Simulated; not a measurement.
A set of 12 reactions (group exchange), with CCSD(T)/CBS values in kJ/mol:

| reaction | ΔE |
| --- | --- |
| `N[SiH2]N[SiH](N)Cl` + `C#N` → `N[SiH](Cl)N[SiH3]` + `N#CN` | 116.6 |
| `C[NH][Ga]([Cl])[Cl]` + `FCS` → `[SH][Ga]([Cl])[Cl]` + `CNCF` | -66.3 |
| `C[S][Cd][N](C)C` + `CCBr` → `CC(C)Br` + `C[N](C)[Cd][SH]` | -39.3 |
| `C=C(F)[SiH2]O` + `C[SiH3]` → `C[SiH2][SiH2]O` + `C=CF` | 9.8 |
| `[SiH3][CH2][AlH][SiH3]` + `CCl` → `[SiH3][AlH][CH2]CCl` + SiH₄ | 47.7 |
| `C[NH][Al]([OH])[F]` + `CC(=O)Br` → `[OH][Al]([F])[Br]` + `CNC(C)=O` | -123.2 |
| `CSS[SiH3]` + `CCB(O)O[SiH3]` → `OB([SiH3])O[SiH3]` + `CCSSC` | 111.7 |
| `CSB(O)F` + CH₄ → `CB(O)F` + CH₃SH | 55.9 |
| `CB1CN1` + SiH₄ → `[SiH3]B1CN1` + CH₄ | 2.7 |
| `BS[SiH](C)Cl` + `C1=CC1` → `BC1=CC1` + `C[SiH](S)Cl` | 32.2 |
| `CCc1ncc[nH]1` + `[F][InH][Cl]` → `C[CH2][In]([F])[Cl]` + `c1c[nH]cn1` | -8.2 |
| `C=C[SiH2][SiH3]` + `CC=S` → `[SiH3][SiH2]CC=S` + `C=C` | -4.5 |

Isolated molecules relaxed with PBE0-D4/def2-TZVP; ΔE leaves out vibrations. CBS: MP2 limit from def2 TZ/QZ plus the TZ coupled-cluster correction, frozen cores. This one scheme is used for every species. Functionals use def2-TZVPP. B3LYP here is the variant with VWN-RPA as its local correlation; programs differ in this. Elements past krypton have def2 core potentials. For Br, Cd, Ga, In outer-core shells are correlated without core-valence functions, which leaves a few kJ/mol of doubt a bond. Scalar relativity is left out up to krypton. Each species was taken in one conformer, which may not be the lowest.

Give the mean, mean absolute and largest difference (level minus CCSD(T)/CBS, kJ/mol) for: PBE-D4, r2SCAN-D4, PBE0-D4, B3LYP-D4, ωB97X-V, B2PLYP, PBE, PBE0, MP2/def2-TZVPP, HF/def2-QZVPP, SCS-MP2/def2-QZVPP, HF/CBS(def2), MP2/CBS(def2), CCSD/CBS(def2). (An estimate is asked.)

The calculation gave: 
| level | mean | mean absolute | largest |
| --- | --- | --- | --- |
| PBE-D4 | -4.5 | 8.1 | -26.3 |
| r2SCAN-D4 | -2.1 | 4.6 | -17.4 |
| PBE0-D4 | -3.8 | 6.2 | -22.6 |
| B3LYP-D4 | -0.5 | 4.5 | -14.8 |
| ωB97X-V | -1.2 | 4.5 | -15.1 |
| B2PLYP | 0.1 | 3.3 | -11.8 |
| PBE | -4.8 | 8.4 | -30.6 |
| PBE0 | -4.1 | 6.7 | -26.6 |
| MP2/def2-TZVPP | 0.8 | 2.7 | 5.2 |
| HF/def2-QZVPP | 2.1 | 11.8 | -23.6 |
| SCS-MP2/def2-QZVPP | 2.0 | 2.2 | 6.2 |
| HF/CBS(def2) | 2.2 | 11.8 | -23.5 |
| MP2/CBS(def2) | 1.0 | 3.0 | 5.3 |
| CCSD/CBS(def2) | 0.4 | 1.9 | -4.3 |

The largest T1 diagnostic in the set is 0.016, for `CC=S` (customary mark 0.02).

CCSD(T)/CBS is a level of theory with its own doubt, and the functionals carry their triple-zeta basis error, so these figures describe this set and don't rank the functionals.

Wall times of runs on species here (3 to 15 atoms): PBE-D4/def2-TZVPP single point (46 runs), 0.3 to 23 s each on 2 to 4 threads, plus one NVIDIA H100 GPU for 5 of the runs; r2SCAN-D4/def2-TZVPP single point (46 runs), 0.5 to 30 s each on 2 to 4 threads, plus one NVIDIA H100 GPU for 5 of the runs; PBE0-D4/def2-TZVP relaxation (46 runs), 0.85 to 91 s each on 2 to 4 threads, plus one NVIDIA H100 GPU for 5 of the runs; PBE0-D4/def2-TZVP vibrational analysis (35 runs), 1.7 s to 3.7 min each on 2 to 4 threads, plus one NVIDIA H100 GPU for 2 of the runs. They ran on various AMD EPYC, Arm Neoverse and Intel Xeon processors (where recorded). Some hosts and some GPUs were shared, and the program was a development build.
